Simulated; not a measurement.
The numbers below are computed, except where a source is named.
Species: Po+. Configuration: [Xe] 4f14 5d10 6s1.75 6p3 5f0.25 (fractional occupations, a model configuration). Level of theory: Dirac Kohn-Sham, PBE, spin-unpolarised, spherical densities, finite nucleus; open shells are shared between the two j in proportion to 2j + 1; Fermi nuclear charge, rms radius 5.5628 fm (a radial shooting solver on a logarithmic mesh with Libxc functionals).

Unscreened Slater integrals over Kohn-Sham orbitals (eV). Large and small components are both included.

\begin{tabular}{lr}
integral & value \\ \hline
F0(5f7/2,5f7/2) & 2.2614 \\
F2(5f7/2,5f7/2) & 1.2071 \\
F4(5f7/2,5f7/2) & 0.79586 \\
F6(5f7/2,5f7/2) & 0.58612 \\
F0(5f7/2,5f5/2) & 2.2622 \\
F2(5f7/2,5f5/2) & 1.2070 \\
F4(5f7/2,5f5/2) & 0.79571 \\
G2(5f7/2,5f5/2) & 1.2070 \\
G4(5f7/2,5f5/2) & 0.79570 \\
G6(5f7/2,5f5/2) & 0.58597 \\
F0(5f7/2,6p3/2) & 2.9113 \\
F2(5f7/2,6p3/2) & 0.43520 \\
G2(5f7/2,6p3/2) & 0.15366 \\
G4(5f7/2,6p3/2) & 0.099133 \\
F0(5f7/2,6p1/2) & 2.9184 \\
G4(5f7/2,6p1/2) & 0.074274 \\
F0(5f5/2,5f5/2) & 2.2630 \\
F2(5f5/2,5f5/2) & 1.2069 \\
F4(5f5/2,5f5/2) & 0.79556 \\
F0(5f5/2,6p3/2) & 2.9152 \\
F2(5f5/2,6p3/2) & 0.43739 \\
G2(5f5/2,6p3/2) & 0.15553 \\
G4(5f5/2,6p3/2) & 0.10033 \\
F0(5f5/2,6p1/2) & 2.9225 \\
G2(5f5/2,6p1/2) & 0.11701 \\
F0(6p3/2,6p3/2) & 9.2114 \\
F2(6p3/2,6p3/2) & 5.0002 \\
F0(6p3/2,6p1/2) & 9.7133 \\
G2(6p3/2,6p1/2) & 5.0915 \\
F0(6p1/2,6p1/2) & 10.342 \\
\end{tabular}

Cost: the calculation behind this took 0.2 s (wall time) on one thread (processor not recorded).
